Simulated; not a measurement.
A set of 12 reactions (ligand exchange), with CCSD(T)/CBS values in kJ/mol:

```
                                                              reaction      ΔE
    `F[SiH](Cl)C#[C][GeH3]` + `CCN` → `CC[NH][GeH3]` + `C#C[SiH](F)Cl`    18.9
`C#[C][Zr]([Cl])([Cl])[Cl]` + H₂S → `[SH][Zr]([Cl])([Cl])[Cl]` + `C#C`   -67.0
                     `[SeH][SiH2][SeH]` + HCl → `Cl[SiH2][SeH]` + H₂Se   -24.4
                        `COCBF` + `[OH][GeH3]` → `FB[O][GeH3]` + `COC`  -161.0
                             `BC(B)=C` + `CC(N)F` → `BNC(C)F` + `BC=C`  -125.5
                `C[CH2][GeH3]` + `N[SiH3]` → `[SiH3][NH][GeH3]` + `CC`   -27.1
                         `B[SiH2][SiH3]` + NH₃ → `N[SiH2][SiH3]` + BH₃   -43.9
 `B[SiH2][SiH3]` + `N=C(O)[SiH3]` → `B/N=C(/O)[SiH3]` + `[SiH3][SiH3]`  -122.4
                                       `BSBC` + `OCS` → `BSCO` + `CBS`   -40.7
                 `N[Si@@H](Cl)[C@H](O)F` + H–F → `N[SiH](F)Cl` + `OCF`  -173.3
             `C=C[SiH2]O[SiH](F)F` + NH₃ → `N[SiH](F)F` + `C=C[SiH2]O`    70.5
                      `O[Si](O)(O)S` + H₂Te → `O[Si](O)(O)[TeH]` + H₂S     6.9
```

Gas-phase electronic energies from the program, PBE0-D4/def2-TZVP geometries. CBS: MP2 limit from def2 TZ/QZ plus the TZ coupled-cluster correction, frozen cores. This one scheme is used for every species. DFT in def2-TZVPP. B3LYP here is the variant with VWN-RPA as its local correlation; programs differ in this. def2 core potentials past Kr. For Ge, Se, Te, Zr outer-core shells are correlated without core-valence functions, which leaves a few kJ/mol of doubt a bond. Scalar relativity is left out up to krypton. Each species was taken in one conformer, which may not be the lowest.

**Question.** Give the mean, mean absolute and largest difference (level minus CCSD(T)/CBS, kJ/mol) for: PBE0-D4, B3LYP-D4, ωB97X-V, B2PLYP, PBE, PBE0, B3LYP, HF/def2-TZVPP, CCSD/def2-TZVPP, CCSD(T)/def2-TZVPP, HF/def2-QZVPP, HF/CBS(def2), MP2/CBS(def2), CCSD/CBS(def2). (An estimate is asked.)

**Answer.** The program gave:
| level | mean | mean absolute | largest |
| --- | --- | --- | --- |
| PBE0-D4 | 1.2 | 3.9 | 11.4 |
| B3LYP-D4 | -2.0 | 3.2 | -13.9 |
| ωB97X-V | -0.5 | 2.2 | 5.1 |
| B2PLYP | -3.1 | 4.8 | -11.5 |
| PBE | 0.9 | 6.8 | 19.6 |
| PBE0 | 0.4 | 3.8 | 11.5 |
| B3LYP | -3.2 | 5.4 | -14.8 |
| HF/def2-TZVPP | -4.4 | 11.6 | -32.8 |
| CCSD/def2-TZVPP | -0.1 | 3.1 | 7.6 |
| CCSD(T)/def2-TZVPP | 0.1 | 2.3 | 6.4 |
| HF/def2-QZVPP | -4.8 | 12.1 | -34.9 |
| HF/CBS(def2) | -4.8 | 12.2 | -35.2 |
| MP2/CBS(def2) | -2.1 | 2.7 | -8.1 |
| CCSD/CBS(def2) | -0.3 | 1.6 | -4.5 |

The largest T1 diagnostic in the set is 0.016, for `[SH][Zr]([Cl])([Cl])[Cl]` (customary mark 0.02).

CCSD(T)/CBS is a level of theory with its own doubt, and the functionals carry their triple-zeta basis error, so these figures describe this set and don't rank the functionals.

Wall times of runs on species here (2 to 13 atoms): PBE0-D4/def2-TZVPP single point (45 runs), 0.15 to 10 s each on 2 to 4 threads, plus one NVIDIA H100 GPU for one of the runs; wB97X-V/def2-TZVPP single point (45 runs), 0.4 to 20 s each on 2 to 4 threads, plus one NVIDIA H100 GPU for one of the runs; PBE0-D4/def2-TZVP relaxation (45 runs), 0.6 s to 2.1 min each on 2 to 4 threads, plus one NVIDIA H100 GPU for 4 of the runs; PBE0-D4/def2-TZVP vibrational analysis (40 runs), 1.2 s to 4 min each on 2 to 4 threads, plus one NVIDIA H100 GPU for 2 of the runs. They ran on various AMD EPYC, Arm Neoverse and Intel Xeon processors (where recorded). Some hosts and some GPUs were shared, so the times are rough. The program was a development build.
